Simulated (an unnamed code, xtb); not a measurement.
**Relative energy of two structures of C2H8AlNS**

Structure a is `[CH3][Al]([NH2])[CH2]S`, a singlet and structure b is a singlet given by its coordinates. Both are isolated molecules in the gas phase, relaxed with PBE0-D3(BJ)/def2-SVP; the shapes shown needn't be the lowest conformers.

a (Å):

```csv
atom,x (Å),y (Å),z (Å)
C,-0.2283,-0.6331,-0.8196
C,0.5556,2.2287,-2.5429
Al,-0.7053,1.1439,-1.4751
N,-2.2706,1.8882,-1.1107
S,-0.3345,3.5117,-3.4602
H,-1.0127,-1.0784,-0.1875
H,-0.0418,-1.3274,-1.6565
H,0.7009,-0.6036,-0.2259
H,-2.5382,2.8121,-1.4352
H,-3.0266,1.4749,-0.5771
H,1.1304,1.5800,-3.2248
H,1.2775,2.6849,-1.8422
H,0.7164,4.1969,-3.9680
```

b (Å):

```xyz
13

C    -0.2266   -0.4390   -1.4006
C     0.5522    2.8345   -1.9703
Al   -0.7149    1.4563   -1.3950
N    -2.3479    1.9631   -0.9058
S     0.3613    2.3915   -3.7607
H    -0.2524   -0.8567   -0.3799
H    -0.9267   -1.0377   -2.0066
H     0.7868   -0.6174   -1.7959
H    -2.6671    2.9217   -0.8259
H    -3.1305    1.3324   -0.7738
H     1.6156    2.8604   -1.6952
H     0.1557    3.8594   -1.9018
H     1.0172    1.2103   -3.7143
```

Close contacts (Å): C1–Al3 1.96, C2–Al3 1.96, C2–S5 1.85, Al3–N4 1.78, Al3–S5 2.76, C1–H6 1.10, C1–H7 1.10, C1–H8 1.10, C2–H11 1.10, C2–H12 1.10, N4–H9 1.01, N4–H10 1.01, S5–H13 1.35.

Energies in hartree; the thermal terms are from GFN2-xTB frequencies at re-optimised GFN2-xTB minima (ideal gas, soft modes damped towards free rotors, one conformer each, 298.15 K, 1 atm) and include the zero-point energy:

|  | a | b |
| --- | --- | --- |
| E, CCSD(T)/def2-SVP | −774.774286 | −774.775292 |
| E, MP2/def2-SVP | −774.691853 | −774.692783 |
| E, MP2/def2-TZVPP | −775.245229 | −775.246128 |
| zero-point energy | 0.092065 | 0.092058 |
| H(298 K) − E | 0.102737 | 0.102734 |
| G(298 K) − E | 0.058096 | 0.058083 |

Problem. Correct the CCSD(T) difference for the basis set by the MP2 change, then work out ΔE, ΔE₀, ΔH and ΔG for a → b in kcal/mol (1 Eh = 627.51 kcal/mol) and the equilibrium ratio [b]/[a].

Solution. 1. Differences b − a: CCSD(T) −0.001006, MP2 in the small set −0.000930, MP2 in the large set −0.000899 Eh.
2. ΔE = −0.001006 + (−0.000899 − (−0.000930)) = −0.000975 Eh = −0.61 kcal/mol.
3. ΔE₀ = ΔE + ΔZPE = −0.000975 + (−0.000007) Eh = −0.62 kcal/mol.
4. ΔH = ΔE + (−0.000003) Eh = −0.61 kcal/mol.
5. ΔG = ΔE + (−0.000013) Eh = −0.62 kcal/mol, so ΔS = (ΔH − ΔG)/T = +0.1 J/(mol K).
6. kT = 0.9442 mEh, so K = [b]/[a] = exp(−ΔG/kT) = exp(+1.05) ≈ 2.8.

The two are too close for this level to say which is favoured. An error of 1 kcal/mol in ΔG would change K by a factor of 5.4. Mirror images and further conformers aren't counted.

Other levels gave ΔE = −0.9 (PBE0-D3(BJ)/def2-SVP); +1.0 (HF/def2-SVP); −0.6 (MP2/def2-SVP); −0.6 (CCSD(T)/def2-SVP) kcal/mol. The correlated steps freeze 13 core orbitals. Programs: unnamed code, xtb 6.7.1.

Wall time of the runs with 13 atoms in the input: unnamed code (9 runs), 0.18 to 44 s each. They ran on 2 threads of Intel Xeon 6975P-C (Granite Rapids). Each time covers all that its run computed. The hosts were shared, so the times are rough. The unnamed code was a development build.
